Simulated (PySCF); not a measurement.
Dipole moment of molecules with a metal or metalloid centre, at PBE and at CAM-B3LYP.

Values in D, from PySCF. Where two bases are given, the first is that of PBE. CAM-B3LYP is a level with its own limits.

| system | basis | PBE | CAM-B3LYP | PBE − CAM-B3LYP |
|---|---|---|---|---|
| La(Cl)3 singlet | def2-TZVP | 0.02 | 0.03 | -0.01 |
| Sn(Br)2 singlet | def2-TZVP | 2.88 | 3.28 | -0.40 |
| In(OMe)(NH2)2 singlet | def2-TZVP | 2.37 | 2.56 | -0.19 |
| [SiH3][SiH2][Si](Cl)(Cl)Cl singlet | def2-TZVP | 1.69 | 1.88 | -0.19 |
| Ga2(mu-F)2(F)4 singlet | def2-TZVP | 0.00 | 0.00 | 0.00 |
| Si(Me)(OH)2(nBu) singlet | def2-SVP | 1.54 | 1.63 | -0.10 |
| Be(OH)(SiMe3) singlet | def2-TZVP | 1.96 | 2.11 | -0.15 |
| F[Si](F)(F)[CH2][Ge]([Cl])([Cl])[Cl] singlet | def2-TZVP | 2.00 | 2.12 | -0.12 |
| B(OH)(OMe)(OSiMe3) singlet | def2-SVP | 0.50 | 0.59 | -0.09 |
| Si(OH)(OEt)2(NH2) singlet | def2-SVP | 1.05 | 1.19 | -0.14 |
| Si(Cl)2(I)(OH) singlet | def2-TZVP | 1.24 | 1.30 | -0.06 |
| Bi(Et)(SiH3)2 singlet | def2-TZVP | 1.38 | 1.23 | 0.15 |
| Te(Et)(SiH3) singlet | def2-TZVP | 1.36 | 1.32 | 0.04 |
| Si(H)(F)2(OH) singlet | def2-TZVP | 1.18 | 1.18 | 0.00 |
| Sn(GeH3)3(NMe2) singlet | def2-SVP | 0.38 | 0.34 | 0.04 |
| Si(Me)(OH)(SeH)2 singlet | def2-TZVP | 0.27 | 0.36 | -0.09 |
| F[Si](F)(F)C[CH2][Ge]([Cl])([Cl])[Cl] singlet | def2-TZVP | 0.17 | 0.10 | 0.07 |
| Si(Me)(OMe)(SH)2 singlet | def2-TZVP | 1.34 | 1.45 | -0.11 |
| F[SiH2][SeH] singlet | def2-TZVP | 1.70 | 1.88 | -0.18 |
| CC[SiH2][SiH2]C(=O)O singlet | def2-SVP | 1.98 | 2.11 | -0.13 |
| C=Cc1ccc([SeH])s1 singlet | def2-TZVP | 0.32 | 0.54 | -0.22 |
| C[Si](C)(C)[SiH2]Cl singlet | def2-SVP | 2.06 | 2.08 | -0.01 |
| Oc1cccc(O[SiH3])c1 singlet | def2-SVP | 1.06 | 1.10 | -0.04 |
| [SiH3]c1cccc([SeH])c1 singlet | def2-TZVP | 0.45 | 0.66 | -0.20 |

The mean difference from CAM-B3LYP is -0.09 D (median -0.10) and the mean absolute one 0.11 D (median 0.10); PBE lies above in 5 and below in 19 of 24 cases. It is closest for Ga2(mu-F)2(F)4 singlet (0.00), Si(H)(F)2(OH) singlet (0.00), La(Cl)3 singlet (-0.01) and furthest off for Sn(Br)2 singlet (-0.40), C=Cc1ccc([SeH])s1 singlet (-0.22), [SiH3]c1cccc([SeH])c1 singlet (-0.20).
